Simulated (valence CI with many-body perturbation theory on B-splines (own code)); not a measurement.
The numbers below are computed, except where a source is named.
**Energy levels of Lv67+**

Level of theory: valence CI with perturbative core correlation (CI+MBPT): three valence electrons over a frozen Dirac-Fock core [Kr] 4d10, a basis of 7 s, 7 p, 7 d, 7 f, 4 g, 2 h functions for each j, with the one-electron correlation potential Σ1 (screened to all orders), the two-electron term Σ2, the three-electron term Σ3, Breit, model QED; selected single and double excitations, second order for the rest, scaled by the run's own slope (own B-spline code, finite nucleus).

No measured spectrum was set against this ion. As an estimate, large intervals hold to a few tenths of a per cent, small ones and those within an open d or f shell to about a per cent. The list stops below the first excitations out of the core. Only levels of the ground parity were solved; by the run's estimate the other parity begins above the list, which can be wrong where configurations are misplaced. The start configuration was taken from a lighter ion of the sequence.

Levels 1 to 41 of 41, with energies above the lowest level, (4f5/2^3) J=9/2. "Leading %" is the weight of the configuration and term that name the level; weights of strongly mixed levels are sums over their largest components and can fall short. In the jj column 3d3/2^4 stands for four electrons in 3d with j = 3/2.

| No. | Configuration | Term | J | E (eV) | Leading % | Leading jj | Second component |
| --- | --- | --- | --- | --- | --- | --- | --- |
| 1 | 4f3 | 4I° | 9/2 | 0.00 | 53 | 4f5/2^3 (99 %) | 37 % 4f3 2H° |
| 2 | 4f3 | 2D° | 3/2 | 10.89 | 46 | 4f5/2^3 (99 %) | 29 % 4f3 4F° |
| 3 | 4f3 | 2F° | 5/2 | 18.11 | 42 | 4f5/2^3 (99 %) | 36 % 4f3 4G° |
| 4 | 4f3 | 4I° | 11/2 | 51.65 | 84 | 4f5/2^2 4f7/2 (100 %) | 15 % 4f3 2H° |
| 5 | 4f3 | 2G° | 9/2 | 56.93 | 35 | 4f5/2^2 4f7/2 (99 %) | 34 % 4f3 4I° |
| 6 | 4f3 | 2K° | 13/2 | 61.15 | 62 | 4f5/2^2 4f7/2 (99 %) | 23 % 4f3 4I° |
| 7 | 4f3 | 4F° | 5/2 | 61.43 | 62 | 4f5/2^2 4f7/2 (100 %) | 24 % 4f3 2D° |
| 8 | 4f3 | 2G° | 7/2 | 61.83 | 54 | 4f5/2^2 4f7/2 (100 %) | 24 % 4f3 4G° |
| 9 | 4f3 | 4F° | 3/2 | 61.88 | 34 | 4f5/2^2 4f7/2 (100 %) | 33 % 4f3 4S° |
| 10 | 4f3 | 2L° | 15/2 | 65.85 | 56 | 4f5/2^2 4f7/2 (99 %) | 37 % 4f3 2K° |
| 11 | 4f3 | 4G° | 7/2 | 67.24 | 54 | 4f5/2^2 4f7/2 (99 %) | 22 % 4f3 2F° |
| 12 | 4f3 | 4D° | 5/2 | 69.81 | 38 | 4f5/2^2 4f7/2 (99 %) | 30 % 4f3 2D° |
| 13 | 4f3 | 4D° | 1/2 | 69.90 | 67 | 4f5/2^2 4f7/2 (100 %) | 33 % 4f3 2P° |
| 14 | 4f3 | 4D° | 3/2 | 69.99 | 41 | 4f5/2^2 4f7/2 (99 %) | 38 % 4f3 2D° |
| 15 | 4f3 | 2I° | 11/2 | 70.18 | 45 | 4f5/2^2 4f7/2 (100 %) | 43 % 4f3 2H° |
| 16 | 4f3 | 2H° | 9/2 | 75.05 | 40 | 4f5/2^2 4f7/2 (97 %) | 35 % 4f3 2G° |
| 17 | 4f3 | 2F° | 7/2 | 92.34 | 48 | 4f5/2^2 4f7/2 (95 %) | 28 % 4f3 4D° |
| 18 | 4f3 | 4I° | 13/2 | 107.15 | 77 | 4f5/2 4f7/2^2 (99 %) | 21 % 4f3 2K° |
| 19 | 4f3 | 2H° | 9/2 | 113.09 | 41 | 4f5/2 4f7/2^2 (100 %) | 36 % 4f3 4F° |
| 20 | 4f3 | 4I° | 15/2 | 114.49 | 44 | 4f5/2 4f7/2^2 (97 %) | 36 % 4f3 2L° |
| 21 | 4f3 | 2H° | 11/2 | 114.64 | 61 | 4f5/2 4f7/2^2 (99 %) | 22 % 4f3 4G° |
| 22 | 4f3 | 4F° | 7/2 | 115.14 | 54 | 4f5/2 4f7/2^2 (100 %) | 39 % 4f3 2G° |
| 23 | 4f3 | 4S° | 3/2 | 116.74 | 43 | 4f5/2 4f7/2^2 (100 %) | 28 % 4f3 2D° |
| 24 | 4f3 | 4G° | 9/2 | 119.96 | 55 | 4f5/2 4f7/2^2 (99 %) | 25 % 4f3 2H° |
| 25 | 4f3 | 2D° | 5/2 | 120.04 | 65 | 4f5/2 4f7/2^2 (99 %) | 24 % 4f3 4F° |
| 26 | 4f3 | 2P° | 1/2 | 122.76 | 67 | 4f5/2 4f7/2^2 (100 %) | 33 % 4f3 4D° |
| 27 | 4f3 | 2I° | 11/2 | 122.91 | 40 | 4f5/2 4f7/2^2 (99 %) | 31 % 4f3 2H° |
| 28 | 4f3 | 2I° | 13/2 | 123.22 | 83 | 4f5/2 4f7/2^2 (100 %) | 17 % 4f3 2K° |
| 29 | 4f3 | 2L° | 17/2 | 124.33 | 100 | 4f5/2 4f7/2^2 (100 %) |  |
| 30 | 4f3 | 2D° | 3/2 | 125.93 | 45 | 4f5/2 4f7/2^2 (99 %) | 42 % 4f3 4D° |
| 31 | 4f3 | 2F° | 5/2 | 127.67 | 46 | 4f5/2 4f7/2^2 (100 %) | 29 % 4f3 4D° |
| 32 | 4f3 | 4D° | 7/2 | 129.42 | 49 | 4f5/2 4f7/2^2 (96 %) | 26 % 4f3 2F° |
| 33 | 4f3 | 2G° | 9/2 | 133.94 | 67 | 4f5/2 4f7/2^2 (98 %) | 28 % 4f3 2H° |
| 34 | 4f3 | 2G° | 7/2 | 138.28 | 50 | 4f5/2 4f7/2^2 (98 %) | 41 % 4f3 2F° |
| 35 | 4f3 | 2F° | 5/2 | 151.66 | 74 | 4f5/2 4f7/2^2 (95 %) | 19 % 4f3 2D° |
| 36 | 4f3 | 4I° | 15/2 | 165.48 | 48 | 4f7/2^3 (98 %) | 44 % 4f3 2K° |
| 37 | 4f3 | 2G° | 9/2 | 170.86 | 49 | 4f7/2^3 (99 %) | 28 % 4f3 4F° |
| 38 | 4f3 | 2H° | 11/2 | 174.50 | 50 | 4f7/2^3 (99 %) | 36 % 4f3 4G° |
| 39 | 4f3 | 2D° | 3/2 | 175.50 | 42 | 4f7/2^3 (100 %) | 39 % 4f3 2P° |
| 40 | 4f3 | 2D° | 5/2 | 186.44 | 45 | 4f7/2^3 (95 %) | 37 % 4f3 2F° |
| 41 | 4f3 | 2F° | 7/2 | 192.35 | 60 | 4f7/2^3 (97 %) | 19 % 4f3 2G° |

The ionisation energy to 4f2 3H_4 of the next ion comes out as 4657.7 eV. All 41 levels together are meant to be complete up to 349.57 eV.

Timing: the calculation behind this took 37 s of wall time on one thread of Intel Xeon at 2.3 GHz. The host was shared with other jobs.
